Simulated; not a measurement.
Numerical settings for neutral copernicium, [Rn] 5f14 6d10 7s2. Calculated with a radial shooting solver on a logarithmic mesh with Libxc functionals: scalar-relativistic Kohn-Sham, r2SCAN, spin-unpolarised, spherical densities, finite nucleus; meta-GGA in the generalised Kohn-Sham scheme; Fermi nuclear charge, rms radius 6.07 fm (estimated from 0.836 A^(1/3) + 0.57 fm). The defaults (mesh step 0.008 in ln r, mesh end at 40 bohr or more with all orbitals vanishing there, Anderson mixing 0.5 over 9 steps, residual threshold near 1e-9 with the energy settled to 1e-9 hartree or 1e-11 of itself, here a cap of 75 iterations) give E = -46915.186 hartree and 6d at -8.407 eV in 11 iterations. Run on one thread of a shared host, so times are rough (Arm Neoverse N1): 0.22 s of CPU time, 0.22 s wall, 11 iterations on 2440 mesh points. Changes against that run (0 stands for a change within the tolerance of the run):

| setting | iterations | converged | E (mhartree) | e(6d) (meV) | CPU (s) |
|---|---|---|---|---|---|
| mesh step in ln r 0.02 | 11 | yes | -0.0898 | 0 | 0.1 |
| mesh step in ln r 0.003 | 12 | yes | 0 | 0 | 0.59 |
| mesh step in ln r 0.12 | 2 | no | diverged | - | 0.01 |
| mesh end (bohr) 3 | 11 | level above zero | +2.23e+03 | +1.57e+04 | 0.18 |
| mesh end (bohr) 2 | 11 | level above zero | +2.09e+04 | +7.37e+04 | 0.17 |
| residual threshold 0.01 | 11 | yes | 0 | 0 | 0.22 |
| residual threshold 1e-13 | 26 | yes | 0 | 0 | 0.34 |
| mixing 1.5 | 12 | yes | 0 | +0.0212 | 0.24 |
| linear mixing, mixing 0.5 | 22 | yes | +0.00368 | 0 | 0.36 |
| linear mixing, mixing 0.05 | 75 | no | -7.78 | -95.3 | 1.2 |
| mixing history 2 | 16 | yes | 0 | +0.00417 | 0.29 |
| iteration cap 3 | 3 | no | -94.4 | -715 | 0.07 |

Settled on a wrong energy, with an occupied level pushed above zero by the early mesh end: mesh end (bohr) 3 (+2.23 hartree); mesh end (bohr) 2 (+20.9 hartree). Apart from these: no run marked as converged misses the energy by more than 1 mhartree. A mesh that ends early acts as a hard wall.
